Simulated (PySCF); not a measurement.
## `O=C(O)[C@@H]1C[C@H]1CBr`, C₅H₇BrO₂

Molfile (atoms numbered from 1):
```
C5H7BrO2
     RDKit          3D

 15 15  0  0  0  0  0  0  0  0999 V2000
    2.1400   -0.5305   -1.1441 O   0  0  0  0  0  0  0  0  0  0  0  0
    1.7143    0.3597   -0.4552 C   0  0  0  0  0  0  0  0  0  0  0  0
    2.2950    1.5635   -0.3768 O   0  0  0  0  0  0  0  0  0  0  0  0
    0.5039    0.2796    0.3956 C   0  0  2  0  0  0  0  0  0  0  0  0
    0.1402   -1.0573    0.9920 C   0  0  0  0  0  0  0  0  0  0  0  0
   -0.6654   -0.5187   -0.1403 C   0  0  1  0  0  0  0  0  0  0  0  0
   -2.0527   -0.0160    0.1046 C   0  0  0  0  0  0  0  0  0  0  0  0
   -2.4895    1.4697   -1.1029 Br  0  0  0  0  0  0  0  0  0  0  0  0
    3.0721    1.6034   -0.9561 H   0  0  0  0  0  0  0  0  0  0  0  0
    0.3014    1.1812    0.9574 H   0  0  0  0  0  0  0  0  0  0  0  0
    0.8060   -1.8808    0.7852 H   0  0  0  0  0  0  0  0  0  0  0  0
   -0.2904   -1.0625    1.9818 H   0  0  0  0  0  0  0  0  0  0  0  0
   -0.5095   -0.9710   -1.1127 H   0  0  0  0  0  0  0  0  0  0  0  0
   -2.7995   -0.7856   -0.0880 H   0  0  0  0  0  0  0  0  0  0  0  0
   -2.1701    0.3733    1.1150 H   0  0  0  0  0  0  0  0  0  0  0  0
  1  2  2  0
  2  3  1  0
  2  4  1  0
  4  5  1  0
  5  6  1  0
  6  7  1  0
  7  8  1  0
  6  4  1  0
  3  9  1  0
  4 10  1  1
  5 11  1  0
  5 12  1  0
  6 13  1  6
  7 14  1  0
  7 15  1  0
M  END
```

Theory: PySCF, TDDFT wB97X-D/def2-SVPD circular dichroism and optical rotation, one conformer, gas phase. Geometry: GFN2-xTB.

The molecule is flexible and this is one conformer; a measurement averages over conformers. The calculation is non-relativistic, which matters for the atoms heavier than Zn.

Stereocentres: C4 R, C6 R.

Task: What is the specific rotation at 633, 589.3, 546, 436, 405, 365, 355 nm?

Result: [α] in deg dm⁻¹ (g/mL)⁻¹:
| λ (nm) | origin-invariant length gauge | modified velocity gauge | length gauge (centre of mass) | isotropic polarisability (au) |
| --- | --- | --- | --- | --- |
| 633 | +13.7 | +18.6 | +12.5 | 88.4 |
| 589.3 | +15.8 | +21.6 | +14.4 | 88.7 |
| 546 | +18.4 | +25.4 | +16.7 | 89.1 |
| 436 | +28.7 | +40.8 | +25.8 | 90.8 |
| 405 | +33.1 | +47.7 | +29.4 | 91.6 |
| 365 | +40.0 | +59.4 | +35.1 | 93.0 |
| 355 | +42.0 | +62.9 | +36.6 | 93.4 |

Task: And for the mirror image at 589.3 nm?

Result: -15.8 deg dm⁻¹ (g/mL)⁻¹ (origin-invariant length gauge): the same size and the opposite sign.

Task: What is the molar rotation [Φ] = [α]·M/100 of the geometry above at 589.3 nm?

Result: With M = 179.01 g/mol, +28.3 deg cm² dmol⁻¹ (origin-invariant length gauge).

The first excitation lies at 6.00 eV (207 nm) with R = -2.5 × 10⁻⁴⁰ esu² cm² (velocity form).

The PySCF run behind this (15 atoms in its input) took 2.7 min (wall time) on one thread of Arm Neoverse V2, with a peak memory of 1.2 GiB. The host was shared with other jobs, which can slow a run.
